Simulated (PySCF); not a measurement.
C4H14Al2, neutral, multiplicity 1.

```xyz
20

Al     0.0000     0.0000     1.3119
Al     0.0000     0.0000    -1.3119
H     -1.1504     0.0000     0.0000
C      0.0000     1.7562     2.1801
H      0.8867     1.8849     2.8248
H      0.0000     2.5819     1.4495
H     -0.8867     1.8849     2.8248
C      0.0000    -1.7562     2.1801
H      0.8867    -1.8849     2.8248
H     -0.8867    -1.8849     2.8248
H      0.0000    -2.5819     1.4495
H      1.1504     0.0000     0.0000
C      0.0000     1.7562    -2.1801
H      0.8867     1.8849    -2.8248
H     -0.8867     1.8849    -2.8248
H      0.0000     2.5819    -1.4495
C      0.0000    -1.7562    -2.1801
H      0.8867    -1.8849    -2.8248
H      0.0000    -2.5819    -1.4495
H     -0.8867    -1.8849    -2.8248
```

The structure is a stationary point at B3LYP-D3(BJ)/def2-SVP. The isomer is the one that the SMILES or the coordinates give; other isomers of the formula were not compared.

Level of theory: B3LYP/pcSseg-1 (PySCF). Non-relativistic, no solvent.

### Question
Give the absolute GIAO shielding of each atom: isotropic value and principal components (ppm). (The exact figures need the calculation; the answer reports its results.)

### Answer

```json
[
 {"atom": "Al1", "σ(iso)": "385.2", "σ11": "301.5", "σ22": "347.7", "σ33": "506.4", "span": "204.9"},
 {"atom": "Al2", "σ(iso)": "385.2", "σ11": "301.5", "σ22": "347.7", "σ33": "506.4", "span": "204.9"},
 {"atom": "H3", "σ(iso)": "28.4", "σ11": "27.1", "σ22": "27.1", "σ33": "30.8", "span": "3.7"},
 {"atom": "C4", "σ(iso)": "194.2", "σ11": "188.4", "σ22": "196.2", "σ33": "197.9", "span": "9.5"},
 {"atom": "H5", "σ(iso)": "31.8", "σ11": "27.8", "σ22": "28.6", "σ33": "39.0", "span": "11.2"},
 {"atom": "H6", "σ(iso)": "31.7", "σ11": "26.4", "σ22": "30.2", "σ33": "38.6", "span": "12.3"},
 {"atom": "H7", "σ(iso)": "31.8", "σ11": "27.8", "σ22": "28.6", "σ33": "39.0", "span": "11.2"},
 {"atom": "C8", "σ(iso)": "194.2", "σ11": "188.4", "σ22": "196.2", "σ33": "197.9", "span": "9.5"},
 {"atom": "H9", "σ(iso)": "31.8", "σ11": "27.8", "σ22": "28.6", "σ33": "39.0", "span": "11.2"},
 {"atom": "H10", "σ(iso)": "31.8", "σ11": "27.8", "σ22": "28.6", "σ33": "39.0", "span": "11.2"},
 {"atom": "H11", "σ(iso)": "31.7", "σ11": "26.4", "σ22": "30.2", "σ33": "38.6", "span": "12.3"},
 {"atom": "H12", "σ(iso)": "28.4", "σ11": "27.1", "σ22": "27.1", "σ33": "30.8", "span": "3.7"},
 {"atom": "C13", "σ(iso)": "194.2", "σ11": "188.4", "σ22": "196.2", "σ33": "197.9", "span": "9.5"},
 {"atom": "H14", "σ(iso)": "31.8", "σ11": "27.8", "σ22": "28.6", "σ33": "39.0", "span": "11.2"},
 {"atom": "H15", "σ(iso)": "31.8", "σ11": "27.8", "σ22": "28.6", "σ33": "39.0", "span": "11.2"},
 {"atom": "H16", "σ(iso)": "31.7", "σ11": "26.4", "σ22": "30.2", "σ33": "38.6", "span": "12.3"},
 {"atom": "C17", "σ(iso)": "194.2", "σ11": "188.4", "σ22": "196.2", "σ33": "197.9", "span": "9.5"},
 {"atom": "H18", "σ(iso)": "31.8", "σ11": "27.8", "σ22": "28.6", "σ33": "39.0", "span": "11.2"},
 {"atom": "H19", "σ(iso)": "31.7", "σ11": "26.4", "σ22": "30.2", "σ33": "38.6", "span": "12.3"},
 {"atom": "H20", "σ(iso)": "31.8", "σ11": "27.8", "σ22": "28.6", "σ33": "39.0", "span": "11.2"}
]
```
